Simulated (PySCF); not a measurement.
The PySCF input, for deprotonated methylenecyclopropane (C4H5⁻, singlet) with the C3–H8 bond stretched to 1.8 times its length:
```python
from pyscf import gto, scf, mcscf
import numpy

mol = gto.M(
    atom='''
C    -0.00477750   -0.00846867    0.42733059
C    -0.00174017   -0.76951404   -0.83385328
C     0.02025666    0.75423460   -0.88448337
C    -0.02048610   -0.11308971    1.73328716
H    -0.90781767   -1.26894023   -1.19210447
H     0.89751813   -1.29434815   -1.17242457
H     0.93628317    1.22602460   -1.25140807
H    -1.58925553    1.64931407   -1.58046709
H    -0.01158415    0.90678977    2.23339151
''',
    basis='6-31g',
    charge=-1,
    verbose=4,
)

mf = scf.RHF(mol)
mf.kernel()
mc = mcscf.CASSCF(mf, 6, 6)
mc.kernel()
occ = numpy.linalg.eigvalsh(mc.fcisolver.make_rdm1(mc.ci, mc.ncas, mc.nelecas))[::-1]
ss = mc.fcisolver.spin_square(mc.ci, mc.ncas, mc.nelecas)[0]
print('natural occupations', occ.round(4), ' <S^2>', round(ss, 4))
```

### Question
What does this run give for the SCF-reference Mulliken (on the basis functions themselves) charges in atom order, SCF-reference HOMO-LUMO gap, total energy, number of basis functions, natural occupations of the active orbitals?

### Answer

The SCF-reference Mulliken (on the basis functions themselves) charges in atom order is C1 -0.26, C2 -0.32, C3 -0.09, C4 -0.36, H5 0.13, H6 0.09, H7 0.11, H8 -0.28, H9 -0.03. The SCF-reference HOMO-LUMO gap is 9.23 eV (for an anion this hangs strongly on the basis, and 6-31G has no diffuse functions), the total energy comes out as -154.0915 Eh and the number of basis functions is 46. The natural occupations of the active orbitals is 1.98, 1.94, 1.83, 0.17, 0.06, 0.02.
